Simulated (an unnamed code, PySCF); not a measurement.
Si(F)2(H)(NCO) (CHF₂NOSi), SMILES O=C=N[SiH](F)F.

Geometry optimised at B3LYP-D3(BJ)/def2-SVP. One conformer was computed; it need not be the lowest.

Vertical ionisation energy (IE) and electron affinity (EA) in eV. Rows of orbital energies are one-electron estimates. Where ΔSCF, EOM or ADC give a negative EA the extra electron is unbound and the value depends on the basis.

```tsv
level	IE	EA
−ε(HOMO), −ε(LUMO), ωB97X/def2-TZVP (PySCF)	11.93	-1.97
−ε(HOMO), −ε(LUMO), PBE/def2-TZVP (PySCF)	8.12	1.23
ΔSCF, CAM-B3LYP/def2-SVPD (unnamed code), final states of multiplicity 2 and 2	12.18	-1.37
ΔSCF, PBE/def2-SVPD (unnamed code), final states of multiplicity 2 and 2	11.69	-1.16
```

### Question
What vertical singlet–triplet gap does ΔSCF give with CAM-B3LYP/def2-SVPD (unnamed code) and with PBE/def2-SVPD (unnamed code)? (Estimate from the structure and the level; the computed values follow.)

### Answer
6.74 and 6.50 eV (triplet above singlet where positive).
